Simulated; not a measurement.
I, configuration [Kr] 4d10 5s1 5p5 6s1 (not the ground configuration).

All-electron calculation, scalar-relativistic Kohn-Sham, RPBE, spin-polarised, spherical densities, point nucleus; open shells are filled with parallel spins first (spin-orbit coupling, left out, can overturn this in heavy ions). Program: a radial shooting solver on a logarithmic mesh with Libxc functionals.

Energy parts (hartree):
total: -7116.10022
kinetic: 7469.70180
electron-nucleus: -17207.49518
Hartree: 2802.83802
exchange-correlation: -181.14486

Orbitals (lengths in bohr, moments of r in powers of bohr; r(max) is where P^2 peaks; r(90%) holds 90 % of the orbital's charge):
orbital  occ.  eigenvalue (hartree)   r(max)      <r>  r(90%)
1s up       1             -1212.464  0.01754  0.02722  0.0490
1s down     1             -1212.461  0.01754  0.02722  0.0490
2s up       1             -187.5162  0.09910   0.1172   0.181
2s down     1             -187.5143  0.09910   0.1172   0.181
2p up       3             -168.3018  0.07949   0.1025   0.167
2p down     3             -168.2993  0.07949   0.1025   0.167
3s up       1             -38.02551   0.2856   0.3140   0.461
3s down     1             -38.02234   0.2856   0.3140   0.461
3p up       3             -31.80077   0.2794   0.3121   0.468
3p down     3             -31.79735   0.2794   0.3121   0.468
3d up       5             -22.48832   0.2318   0.2886   0.453
3d down     5             -22.48512   0.2318   0.2886   0.453
4s up       1              -6.85959   0.6805   0.7399    1.07
4s down     1              -6.85285   0.6807   0.7397    1.07
4p up       3              -4.90970   0.7151   0.7919    1.16
4p down     3              -4.90231   0.7153   0.7912    1.16
4d up       5              -2.06797   0.7781   0.9206    1.40
4d down     5              -2.05482   0.7779   0.9159    1.39
5s up       1              -0.83608    1.690    1.912    2.77
5s down     0              -0.77234    1.683    1.920    2.79
5p up       3              -0.43077    1.968    2.302    3.40
5p down     2              -0.37200    1.985    2.353    3.51
5d up       0              -0.02483    3.679    5.948    10.2
6s up       1              -0.07888    5.160    5.942    8.79
6p up       0              -0.03198    6.718    8.363    12.5

The highest occupied level is 6s up at -2.146 eV. The configuration is held as typed, so some empty levels lie below it. The density falls to 0.001 e/bohr^3 at r = 4.89 bohr. Spin moment in Bohr magnetons: 3.

Run time: the run behind this took 0.28 s on one thread (processor not recorded).
